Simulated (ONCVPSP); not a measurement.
**Which change was made? (Np, ONCV)**

```
Element                 : Np
Generator               : ONCVPSP 4.0.1
Type                    : optimised norm-conserving Vanderbilt (ONCV)
Functional              : LDA (Perdew-Zunger)
Relativity              : fully relativistic
Frozen core             : [Xe] 4f14
Valence charge          : 25
Reference configuration : 5d10 5f4 6s2 6p6 6d1 7s1 7p1
Partial waves           : 6s+7s: rc 2.45 bohr, ncon 4, nbas 7, qcut 5 1/bohr, 2 projectors; 6p+7p: rc 2.70 bohr, ncon 4, nbas 7, qcut 6.2 1/bohr, 3 projectors, debl 2.4 Ha; 5d+6d: rc 1.10 bohr, ncon 4, nbas 8, qcut 14.4 1/bohr, 2 projectors; 5f: rc 1.80 bohr, ncon 4, nbas 8, qcut 9.3 1/bohr, 2 projectors, debl 1.4 Ha
Local potential         : polynomial inside 0.90 bohr (lpopt 3, dvloc0 0 Ha)
Core correction         : Teter function fitted to the true core (icmod 2), fcfact 0.2
```

Open shells are filled in proportion to 2j + 1.

Cutoffs, loose and tight: the cutoffs (Ha) at which the residual kinetic energy of the hardest occupied pseudo-wave falls to 1 and 0.1 mHa per electron. They do not see the model core or the augmentation charge, which bear on the density cutoff. Test errors are all-electron minus pseudo excitation energies from the reference, over the configurations 5d10 5f4 6s2 6p6 6d1 7s2 7p0; 5d10 5f4 6s2 6p6 6d1 7s1 7p0; 5d10 5f4 6s2 6p6 6d1 7s0 7p0; 5d10 5f4 6s2 6p6 6d1.5 7s1.5 7p0; variants that change the core or the reference have their own tests.

The base gives: outcome: generated; cutoff, loose: 62 Ha; cutoff, tight: 78 Ha; bound ghosts: s, p3/2, p1/2; GHOST(+) flags above zero: f7/2; largest test error (meV): -0.7.

After one change the result is: outcome: generated; cutoff, loose: 51 Ha; cutoff, tight: 60 Ha; bound ghosts: s; GHOST(+) flags above zero: p3/2, p1/2; largest test error (meV): -1.1. Which change was it?
A. all radii but the core radius scaled by about 1.24 (s 3.04, p 3.36, d 1.36, f 2.24 bohr); local potential polynomial inside 1.12 bohr (lpopt 3, dvloc0 0 Ha)
B. all radii but the core radius scaled by about 1.07 (s 2.62, p 2.90, d 1.18, f 1.94 bohr); local potential polynomial inside 0.96 bohr (lpopt 3, dvloc0 0 Ha)
C. all radii but the core radius scaled by about 0.87 (s 2.14, p 2.36, d 0.96, f 1.58 bohr); local potential polynomial inside 0.78 bohr (lpopt 3, dvloc0 0 Ha)

A. The others give: all radii but the core radius scaled by about 0.87 (s 2.14, p 2.36, d 0.96, f 1.58 bohr); local potential polynomial inside 0.78 bohr (lpopt 3, dvloc0 0 Ha) → outcome: generated; cutoff, loose: 76 Ha; cutoff, tight: 91 Ha; bound ghosts: s, p3/2, p1/2; GHOST(+) flags above zero: s, f5/2; largest test error (meV): -0.6 | all radii but the core radius scaled by about 1.07 (s 2.62, p 2.90, d 1.18, f 1.94 bohr); local potential polynomial inside 0.96 bohr (lpopt 3, dvloc0 0 Ha) → outcome: generated; cutoff, loose: 47 Ha; cutoff, tight: 67 Ha; bound ghosts: s, p3/2, f7/2, f5/2; GHOST(+) flags above zero: p1/2; largest test error (meV): -0.7.

Run times: 4 timed runs behind this needed 12 to 15 s of wall time each, on one thread (processor not recorded).
